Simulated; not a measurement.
Two isomers of C10H18: A = `C1CCC2(CC1)CCCC2`, B = `C1CC[C@H]2CCCC[C@H]2C1`.

Computed with an electronic-structure code on PBE0-D4/def2-TZVP structures; ΔE is electronic, products minus reactants. CBS: MP2 limit from def2 TZ/QZ plus the TZ coupled-cluster correction, frozen cores. Functionals use def2-TZVPP. B3LYP here is the variant with VWN-RPA as its local correlation; programs differ in this.

(1) Which is lower in electronic energy at CCSD(T)/CBS, and by how much? (Estimate.)

(2) Give E(B) − E(A) in kcal/mol with CCSD/def2-TZVPP, MP2/def2-TZVPP, PBE0-D4, PBE-D4, B2PLYP, r2SCAN-D4, B3LYP-D4. (Estimate.)

Largest T1 diagnostic: 0.009.

Answers

(1) Computed: A, by 1.4 kcal/mol.

(2) Computed: CCSD/def2-TZVPP 1.5, MP2/def2-TZVPP 2.2, PBE0-D4 1.2, PBE-D4 1.3, B2PLYP 1.4, r2SCAN-D4 1.3, B3LYP-D4 1.1. None reverses the order clearly.

Wall-clock times of runs on species here: CCSD(T)/def2-TZVPP single point (2 runs), 2.4 to 2.8 min each. They ran on one NVIDIA H100 GPU, with 4 threads of AMD EPYC 7R13. Shared hosts and GPUs; development build.
